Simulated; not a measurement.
Reactions of CH$_{8}$N$_{2}$Si$_{2}$ (`N=C[SiH2][SiH2]N`).

Gas-phase electronic energies from the program, PBE0-D4/def2-TZVP geometries. CCSD(T)/CBS is the MP2 limit (def2-TZVPP, def2-QZVPP) plus CCSD(T) − MP2 in def2-TZVPP, frozen cores. This one scheme is used for every species, atoms too. Functionals use def2-TZVPP. Open shells (•) are unrestricted, without spin–orbit coupling. Spin–orbit coupling would lower the free atoms: a little for C, Si. Bonds to Se are less sure, by a few kJ/mol each and by 10 to 20 or more in all where they break to atoms, as the def2 sets lack core-valence functions. Scalar relativity is left out up to krypton. Each species was taken in one conformer, which may not be the lowest.

| reaction | CCSD(T)/CBS(def2) (kJ/mol) |
| --- | --- |
| `N=C[SiH2][SiH2]N` + CH₃SH → `CS[SiH2][SiH2]N` + `C=N` | -62 |
| `N=C[SiH2][SiH2]N` + H₂Se → `N[SiH2][SiH2][SeH]` + `C=N` | ? |
| `N=C[SiH2][SiH2]N` + CH₄ → `C[SiH2][SiH2]C=N` + NH₃ | ? |
| `N=C[SiH2][SiH2]N` → C• + 8 H• + 2 N• + 2 Si• | 4406 |
| `N=C[SiH2][SiH2]N` + `N[SiH](O)O` → `N[SiH2][Si](N)(O)O` + `N=C[SiH3]` | 23 |
| `N=C[SiH2][SiH2]N` → `N=C([SiH3])[SiH2]N` | 10 |
| `N=C[SiH2][SiH2]N` + `CCO` → `N[SiH2]CO` + `C[SiH2]C=N` | ? |
| `N=C[SiH2][SiH2]N` + H₂S → `N[SiH2]S` + `N=C[SiH3]` | -57 |
| `N=C[SiH2][SiH2]N` + H₂O → `N=C[SiH2]O` + `N[SiH3]` | -89 |
| `N=C[SiH2][SiH2]N` → `N=C[SiH3]` + `N[SiH]` | 163 |

(1) Fill in the missing values. (Estimate.)

Largest T1 diagnostic: 0.015, for `N[SiH]`.

Results:

(1) The calculation gave: `N=C[SiH2][SiH2]N` + H₂Se → `N[SiH2][SiH2][SeH]` + `C=N`: -69.8 kJ/mol; `N=C[SiH2][SiH2]N` + CH₄ → `C[SiH2][SiH2]C=N` + NH₃: +51.1 kJ/mol; `N=C[SiH2][SiH2]N` + `CCO` → `N[SiH2]CO` + `C[SiH2]C=N`: -14.6 kJ/mol.

Wall-clock times of runs on species here (3 to 14 atoms): PBE0-D4/def2-TZVPP single point (22 runs), 0.2 to 4.8 s each on 2 to 4 threads, plus one NVIDIA H100 GPU for 2 of the runs; MP2/def2-QZVPP single point (12 runs), 4.4 to 53 s each on 2 to 4 threads, plus one NVIDIA H100 GPU for 2 of the runs. They ran on various AMD EPYC, Arm Neoverse and Intel Xeon processors (where recorded). Some hosts and some GPUs were shared, and the program was a development build.
